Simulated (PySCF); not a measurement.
C4H5O3S (doublet state).
Cartesian coordinates in Å at the GFN2-xTB level; atoms count from 1:
```xyz
13
C4H5O3S angstrom
C      1.864    0.669    0.423
C      1.186   -0.440    0.027
C     -0.196   -0.463   -0.157
C     -0.950   -1.605   -0.571
O     -2.158   -1.608   -0.720
S     -1.140    1.033    0.141
O     -0.763    2.024   -0.825
O     -1.054    1.370    1.533
H      1.346    1.593    0.611
H      2.932    0.650    0.559
H      1.727   -1.363   -0.159
H     -0.354   -2.520   -0.754
H     -2.445    0.660   -0.125
```

The hyperfine couplings belong to this conformer and change with its torsions.

The species is `C=C[C](C=O)[SH](=O)=O` [radical].

Method: UKS B3LYP, pcH-1 on C H O S, non-relativistic, mean-field spin-orbit, GIAO (PySCF 2.14.0). The structure is a single GFN2-xTB conformer in the gas phase; no vibrational or solvent corrections. A GFN2-xTB geometry isn't a minimum of the functional, and hyperfine couplings can be far from their values at a DFT geometry. Stability of the SCF solution: not tested. ⟨S²⟩ is 0.777 where a pure state has 0.75.

The largest Mulliken spin populations are on C1 (+0.55), C3 (+0.52), O5 (+0.23) and C2 (-0.20). Three atoms exceed +0.15. The positive populations add up to 1.35 and the negative ones to -0.35, together 2S = 1. The angles at C1 add up to 360.0°, so it is planar.

(1) McConnell's relation a(H) = Q·ρ ties the coupling of a proton on a planar π carbon to the spin population of that carbon. What Q do the computed values give?

Answers

(1) 
| H | C | ρ(C) | a(H) (G) | a/ρ (G) |
| --- | --- | --- | --- | --- |
| H9 | C1 | +0.554 | -12.18 | -22.0 |
| H10 | C1 | +0.554 | -12.46 | -22.5 |
| H11 | C2 | -0.196 | +3.35 | -17.1 |

A least-squares line through the origin gives Q = -21.9 G with Mulliken populations. In McConnell's picture π spin on carbon polarises the C–H bond and leaves opposite spin at the proton, which makes Q negative, as found here. Where ρ is negative the coupling is positive.

Couplings in gauss use g_iso = 2.0042.

Cost: the PySCF run behind this (13 atoms in its input) took 66 s of wall time on one thread of Arm Neoverse V2, with a peak memory of 1 GiB. The host was shared with other jobs.
